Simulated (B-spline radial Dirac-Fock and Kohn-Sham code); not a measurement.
What relativity does to the binding energies of Fm⁵⁷⁺

System: fermium as Fm⁵⁷⁺, [Kr] 4d7.

Both columns are ΔSCF binding energies of the configuration average from a radial atomic solver: non-relativistic Hartree-Fock with a point nucleus, and Dirac-Fock with a finite nucleus and the Coulomb interaction alone, averaged over the two j levels with weights 2j+1.

```
shell  Hartree-Fock (eV)  Dirac-Fock (eV)  shift (eV)  shift (%)
   1s           123213.7         146068.6   +22854.91     +18.55
   2s            24432.4          30878.7    +6446.24     +26.38
   2p            23773.1          26041.6    +2268.49      +9.54
   3s             8557.6          10310.0    +1752.41     +20.48
   3p             8240.5           8942.5     +702.02      +8.52
   4s             4079.0           4686.3     +607.30     +14.89
   4p             3924.4           4181.4     +257.00      +6.55
   4d             3657.8           3684.9      +27.09      +0.74
```

Relativity binds 1s, 2s, 2p, 3s, 3p, 4s, 4p, 4d more strongly, among those listed most of all 2s in relative terms.

Values without a named source are computed, but for edge energies of neutral atoms, which are taken from tables.
